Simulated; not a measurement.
Reactions of CH$_{5}$ClSi (`C[SiH2]Cl`).

Computed with an electronic-structure code on PBE0-D4/def2-TZVP structures; ΔE is electronic, products minus reactants. CCSD(T)/CBS adds triple-zeta CCSD(T) − MP2 to the extrapolated MP2 energy (def2 sets, frozen cores). This one scheme is used for every species. DFT in def2-TZVPP. def2 core potentials past Kr. For Sn outer-core shells are correlated without core-valence functions, which leaves a few kJ/mol of doubt a bond. Each species was taken in one conformer, which may not be the lowest. Close contacts that the SMILES don't draw, and that count in the energies: Cl···Al 2.56 Å in `C[CH]([AlH2])[SiH2]Cl`.

| reaction | B2PLYP (kJ/mol) |
| --- | --- |
| `C[SiH2]Cl` + `BO` → `BO[SiH2]C` + HCl | 11 |
| `C[SiH2]Cl` + `C[BH][AlH][AlH2]` → `C[SiH2][AlH][AlH2]` + `CBCl` | -34 |
| `C[SiH2]Cl` + `O[SiH2]OC=S` → `C[SiH](Cl)OC=S` + `O[SiH3]` | 9 |
| `C[SiH2]Cl` + `C=CCC(=O)O` → `C=C[SiH2]Cl` + `CCC(=O)O` | 8 |
| `C[SiH2]Cl` + `C=CNC` → `C=CN(C)[SiH2]Cl` + CH₄ | -70 |
| `C[SiH2]Cl` + `NCF` → `FCN[SiH2]Cl` + CH₄ | -53 |
| `C[SiH2]Cl` + `BN` → `BN[SiH2]Cl` + CH₄ | -50 |
| `C[SiH2]Cl` + `CO[SiH](F)S[SiH2]F` → `CO[SiH](F)S[SiH2]Cl` + `C[SiH2]F` | 2 |
| `C[SiH2]Cl` + `[CH3][SnH2][CH2]Cl` → `C[SiH](Cl)CCl` + `[CH3][SnH3]` | -23 |
| `C[SiH2]Cl` + `C[CH]([AlH2])CO` → `C[CH]([AlH2])[SiH2]Cl` + `CCO` | -27 |

Task: Give the CCSD(T)/CBS values in the same order. (Estimate.)

Result: the program gave: 12, -33, 7, 8, -75, -53, -51, 2, -19, -31 kJ/mol.

Largest T1 diagnostic: 0.016, for `O[SiH2]OC=S`.

Wall times of runs on species here (2 to 14 atoms): PBE0-D4/def2-TZVPP single point (29 runs), 0.2 to 9 s each on 2 to 4 threads, plus one NVIDIA H100 GPU for 2 of the runs; PBE0-D4/def2-TZVP vibrational analysis (22 runs), 1.5 s to 5.3 min each on 2 to 4 threads, plus one NVIDIA H100 GPU for one of the runs. They ran on various AMD EPYC, Arm Neoverse and Intel Xeon processors (where recorded). Some hosts and some GPUs were shared with other jobs. The program was a development build.
